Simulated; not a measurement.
Neutral iron, configuration [Ar] 3d4 4s2 4p2 (not the ground configuration). Method: non-relativistic Kohn-Sham, BP86, spin-polarised, spherical densities, point nucleus; open shells are filled with parallel spins first; computed with a radial shooting solver on a logarithmic mesh with Libxc functionals.

Unscreened Slater integrals over Kohn-Sham orbitals (cm^-1). They are taken over the spin-up orbitals.

\begin{tabular}{lr}
integral & value \\ \hline
F0(4p,4p) & 63025 \\
F2(4p,4p) & 32647 \\
F0(4p,4s) & 69567 \\
G1(4p,4s) & 44850 \\
F0(4p,3d) & 82409 \\
F2(4p,3d) & 16699 \\
G1(4p,3d) & 6082.5 \\
G3(4p,3d) & 5303.1 \\
F0(4p,3p) & 83194 \\
F2(4p,3p) & 14472 \\
G0(4p,3p) & 3414.6 \\
G2(4p,3p) & 3939.5 \\
F0(4s,4s) & 78934 \\
F0(4s,3d) & 100380 \\
G2(4s,3d) & 10095 \\
F0(4s,3p) & 101700 \\
G1(4s,3p) & 6405.0 \\
F0(3d,3d) & 213320 \\
F2(3d,3d) & 100530 \\
F4(3d,3d) & 62923 \\
F0(3d,3p) & 223860 \\
F2(3d,3p) & 107180 \\
G1(3d,3p) & 131920 \\
G3(3d,3p) & 80767 \\
F0(3p,3p) & 237180 \\
F2(3p,3p) & 119130 \\
\end{tabular}

Derived for the open shells (J is the average intra-shell exchange parameter used in DFT+U). 3d: Racah B = F2/49 - 5 F4/441 = 1338 cm^-1, C = 35 F4/441 = 4994 cm^-1, C/B = 3.73, F4/F2 = 0.626, J = (F2 + F4)/14 = 11680 cm^-1. 4p: J = F2/5 = 6529 cm^-1; in LS coupling 1D lies 6 F2/25 = 7835 cm^-1 above 3P.

The calculation behind this took 0.24 s of wall time on one thread of Arm Neoverse N1. The host was shared with other jobs.
